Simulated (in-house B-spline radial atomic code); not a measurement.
Ionisation energies with and without relativity, with size and susceptibility from the Dirac run. Dirac energy differences include first-order Breit, QED and recoil terms. NIST's values go from ground level to ground level; the uncertainty of those that are theory runs from under 0.1 % in few-electron ions to several per cent in heavy many-electron ones. Computed with a radial B-spline atomic code at the basis-set limit: non-relativistic Hartree-Fock and Dirac-Hartree-Fock, averages of the configuration (point nuclei without relativity, finite nuclei with it).

Some pairs differ by more than the removed electron.

```csv
ion,configuration,configuration after,ionisation non-relativistic (eV),ionisation Dirac Breit and QED (eV),tabulated value (eV),tabulated kind,radius at density 0.001 (bohr),diamagnetic susceptibility (10⁻⁶ cm³/mol)
B+,[He] 2s2,[He] 2s1,23.445,23.449,25.15483,measured,3.351,-6.282
Ti+,[Ar] 3d2 4s1,[Ar] 3d2,?,?,?,measured,?,?
Cd+,[Kr] 4d10 5s1,[Kr] 4d10,14.824,15.543,16.90831,measured,3.902,-30.473
Nd+,[Xe] 4f4 6s1,[Xe] 4f4,9.557,9.984,10.783,semi-empirical,4.637,-49.407
W+,[Xe] 4f14 5d4 6s1,[Xe] 4f14 5d4,?,?,?,semi-empirical,?,?
Au+,[Xe] 4f14 5d10,[Xe] 4f14 5d9,?,?,?,measured,?,?
Hg+,[Xe] 4f14 5d10 6s1,[Xe] 4f14 5d10,14.446,17.093,18.75688,measured,3.91,-39.802
At+,[Xe] 4f14 5d10 6s2 6p4,[Xe] 4f14 5d10 6s2 6p3,17.765,18.099,17.88,semi-empirical,4.343,-50.983
Th+,[Rn] 6d1 7s2,[Rn] 5f1 6d1,-,11.928,12.1,measured,5.19,-72.912
Bk+,[Rn] 5f9 7s1,[Rn] 5f9,9.459,11.091,11.9,semi-empirical,4.514,-56.6
```

Task: Fill in the row of Ti+.

Result: ionisation non-relativistic (eV): 12.638; ionisation Dirac Breit and QED (eV): 12.715; tabulated value (eV): 13.5755; radius at density 0.001 (bohr): 4.219; diamagnetic susceptibility (10⁻⁶ cm³/mol): -23.372.

Task: Fill in the row of W+.

Result: ionisation non-relativistic (eV): 12.567; ionisation Dirac Breit and QED (eV): 14.080; tabulated value (eV): 16.37; radius at density 0.001 (bohr): 4.339; diamagnetic susceptibility (10⁻⁶ cm³/mol): -42.854.

Task: Fill in the row of Au+.

Result: ionisation non-relativistic (eV): 20.108; ionisation Dirac Breit and QED (eV): 19.158; tabulated value (eV): 20.203; radius at density 0.001 (bohr): 3.718; diamagnetic susceptibility (10⁻⁶ cm³/mol): -37.609.

Timing: 39 timed runs behind this needed 0.02 to 3 s of wall time each (median 0.35 s), on one thread (processor not recorded).
